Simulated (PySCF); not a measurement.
**Nuclear quadrupole coupling in `c1ccn2ccnc2c1`**

Species: C₇H₆N₂.
SMILES with atom numbers: `[cH:1]1[cH:2][cH:3][n:4]2[cH:5][cH:6][n:7][c:8]2[cH:9]1` (hydrogens: H10 on C1; H11 on C2; H12 on C3; H13 on C5; H14 on C6; H15 on C9)

Field gradients from the PBE0/pcSseg-1 density (PySCF, non-relativistic), principal values in atomic units, ordered |Vxx| ≤ |Vyy| ≤ |Vzz|:

| atom | Vxx | Vyy | Vzz |
| --- | --- | --- | --- |
| N4 | 0.1147 | 0.2123 | -0.3270 |
| N7 | 0.3798 | 0.4848 | -0.8646 |

Find the asymmetry η = (Vxx − Vyy)/Vzz and the couplings χ = eQV/h (234.96 MHz × Q in barn × V in au), with Q(14N) = 0.02044 b.

```json
{"atom": "N4", "environment": "pyrrole-type nitrogen", "nucleus": "14N", "η": "0.30", "χzz (MHz)": "-1.571", "χxx (MHz)": "0.551", "χyy (MHz)": "1.020"}
{"atom": "N7", "environment": "pyridine-type nitrogen", "nucleus": "14N", "η": "0.12", "χzz (MHz)": "-4.152", "χxx (MHz)": "1.824", "χyy (MHz)": "2.328"}
```

The tensor is traceless: Vxx + Vyy + Vzz = 0.

What is Vzz at N7 in SI units (1 au = 9.71736 × 10²¹ V/m²)?

-0.8646 au = -8.402 × 10²¹ V/m².

And the gradient at the other heavy atoms, for which no coupling is worked out here?

```tsv
atom	environment	Vzz (au)	η
C1	aromatic CH carbon	0.282	0.25
C2	aromatic CH carbon	0.239	0.09
C3	aromatic CH next to a ring nitrogen	-0.280	0.02
C5	aromatic CH next to a ring nitrogen	0.247	0.67
C6	aromatic CH next to a ring nitrogen	0.219	0.73
C8	ring-fusion aromatic carbon	-0.280	0.39
C9	aromatic CH carbon	0.288	0.37
```

What couplings would deuterons (Q(2H) = 0.00286 b) have in place of the hydrogens, at this geometry?

| atom | bonded to | bond length (Å) | Vzz (au) | η | χzz (kHz) |
| --- | --- | --- | --- | --- | --- |
| H10 | C1 | 1.092 | 0.3054 | 0.07 | 205 |
| H11 | C2 | 1.091 | 0.3074 | 0.08 | 207 |
| H12 | C3 | 1.091 | 0.3023 | 0.11 | 203 |
| H13 | C5 | 1.087 | 0.3174 | 0.13 | 213 |
| H14 | C6 | 1.090 | 0.3079 | 0.07 | 207 |
| H15 | C9 | 1.090 | 0.3061 | 0.06 | 206 |

Geometry: PBE0-D3(BJ)/def2-SVP; no solvent, vibrations or thermal averaging. With so small a basis the couplings can be 20 % off.

The run behind these numbers computed NMR shieldings as well. Hardware: an Arm Neoverse V1 with one thread, no GPU, shared host. Cost: 23 s of wall time.
